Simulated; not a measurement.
The multiplicity was assumed; other spin states weren't computed.

Method: frozen-core CCSD(T)/def2-SVPD // B3LYP-D3(BJ)/def2-SVP. The restricted HF reference is unstable towards unrestricted orbitals.

Input:
```yaml
crystal:
  periodic: [false, false, false]
  atoms:
    - { symbol: C, position_ang: [0.000098, -0.000174, 0.000035] }
    - { symbol: Al, position_ang: [-1.210903, 1.947068, 1.096055] }
    - { symbol: Al, position_ang: [0.796991, 2.331243, -0.624857] }
    - { symbol: Al, position_ang: [-0.79696, -2.330689, 0.624605] }
    - { symbol: Al, position_ang: [1.53939, -1.36608, 1.491622] }
    - { symbol: Al, position_ang: [-1.539092, 1.365837, -1.491436] }
    - { symbol: Al, position_ang: [1.283435, 1.278192, 1.782784] }
    - { symbol: Al, position_ang: [-0.752094, -0.33771, 2.403614] }
    - { symbol: Al, position_ang: [1.211097, -1.947219, -1.095996] }
    - { symbol: Al, position_ang: [-1.283223, -1.277989, -1.782602] }
    - { symbol: Al, position_ang: [0.752404, 0.337622, -2.404017] }
    - { symbol: Al, position_ang: [2.496255, 0.283412, -0.380202] }
    - { symbol: Al, position_ang: [-2.497097, -0.283311, 0.380394] }
basis:
  gaussian: { orbitals: def2-SVPD }
correlation:
  method: ccsd_t
```

Output:

```
Functional definition: HF
2746 factors; integrals over basis functions are off by at most 2.2e-4 eV
mean field evaluation 1: about -79990.0642 eV, gradient 4.0e1 eV
mean field evaluation 2: about -79990.5819 eV, gradient 4.0e1 eV
mean field evaluation 4: about -79995.4997 eV, gradient 6.4e0 eV
mean field evaluation 8: about -79995.7194 eV, gradient 2.3e-1 eV
mean field evaluation 16: about -79984.1645 eV, gradient 5.8e1 eV
mean field -79995.71974268 eV, -2939.7884774972 hartree, gradient 4.7e-6 eV, S^2 0.000000; 0 other end points of the search recorded, 0 dependent functions left out; unrestricted orbitals would lower it
61 core orbitals not correlated
reference -79995.71974268 eV, -2939.7884774972 hartree; 20, 20 occupied and 227, 227 virtual orbitals, 2746 factors
second order -34.13190193 eV of doubles, -0.00000000 eV of singles
cycle   1  -24.56587319 eV  change     9.6e0 eV  update   6.4e-1
cycle   2  -29.13657744 eV  change    -4.6e0 eV  update   4.5e-1
cycle   3  -29.45059838 eV  change   -3.1e-1 eV  update   4.5e-2
cycle   4  -29.43397345 eV  change    1.7e-2 eV  update   1.7e-2
cycle   5  -29.46373518 eV  change   -3.0e-2 eV  update   7.1e-3
cycle   6  -29.47067233 eV  change   -6.9e-3 eV  update   2.7e-3
cycle   7  -29.46490926 eV  change    5.8e-3 eV  update   1.1e-3
cycle   8  -29.46370336 eV  change    1.2e-3 eV  update   3.6e-4
cycle   9  -29.46463830 eV  change   -9.3e-4 eV  update   1.6e-4
cycle  10  -29.46474266 eV  change   -1.0e-4 eV  update   5.4e-5
cycle  11  -29.46466516 eV  change    7.8e-5 eV  update   1.7e-5
cycle  12  -29.46469060 eV  change   -2.5e-5 eV  update   7.6e-6
perturbative correction -3.95079632 eV, -0.1451890870 hartree
Total energy: -80029.13522960 eV, -2941.0164739917 hartree
```

Cost: around 7 core-minutes (rough).
